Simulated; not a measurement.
Results of a calculation; reference values are marked as such.
Pm21+, 40 electrons, occupied as [Ar] 3d10 4s1.5 4p6 4d4 4f0.5 (fractional occupations, a model configuration).

Code: a radial shooting solver on a logarithmic mesh with Libxc functionals. Model: Dirac Kohn-Sham, Wu-Cohen GGA, spin-unpolarised, spherical densities, finite nucleus; open shells fill j = l - 1/2 first; Fermi nuclear charge, rms radius 4.962 fm.

Energy parts (eV):
total: -267687.66
kinetic: 289843.46
electron-nucleus: -631225.84
Hartree: 79323.58
exchange-correlation: -5628.85

Orbitals (lengths in bohr, moments of r in powers of bohr; r(90%) holds 90 % of the orbital's charge):
| orbital | occ. | eigenvalue (eV) | <1/r> | <r^2> | r(90%) |
|---|---|---|---|---|---|
| 1s1/2 | 2 | -45563.11 | 67.41 | 0.0007319 | 0.0419 |
| 2s1/2 | 2 | -7899.750 | 16.00 | 0.01149 | 0.153 |
| 2p1/2 | 2 | -7514.664 | 15.98 | 0.008382 | 0.136 |
| 2p3/2 | 4 | -6954.023 | 14.30 | 0.009626 | 0.144 |
| 3s1/2 | 2 | -2167.317 | 5.835 | 0.07668 | 0.380 |
| 3p1/2 | 2 | -2002.685 | 5.752 | 0.07167 | 0.373 |
| 3p3/2 | 4 | -1888.558 | 5.331 | 0.07873 | 0.390 |
| 3d3/2 | 4 | -1603.556 | 5.205 | 0.06321 | 0.362 |
| 3d5/2 | 6 | -1578.680 | 5.099 | 0.06517 | 0.367 |
| 4s1/2 | 1.5 | -837.8415 | 2.595 | 0.3494 | 0.792 |
| 4p1/2 | 2 | -772.4606 | 2.516 | 0.3587 | 0.808 |
| 4p3/2 | 4 | -742.5894 | 2.384 | 0.3854 | 0.837 |
| 4d3/2 | 4 | -633.6798 | 2.241 | 0.4004 | 0.866 |
| 4d5/2 | 0 | -627.6331 | 2.210 | 0.4085 | 0.874 |
| 4f5/2 | 0.5 | -499.0283 | 1.969 | 0.4005 | 0.892 |
| 4f7/2 | 0 | -497.7761 | 1.960 | 0.4034 | 0.894 |

The highest occupied level is 4f5/2 at -499.03 eV. The configuration is held as typed, so some empty levels lie below it. The density falls to 0.001 e/bohr^3 at r = 1.51 bohr. The electron density at the nucleus is 4.917e+05 e/bohr^3.

Time and hardware: the calculation behind this needed 0.12 s (wall time) on one thread (processor not recorded).
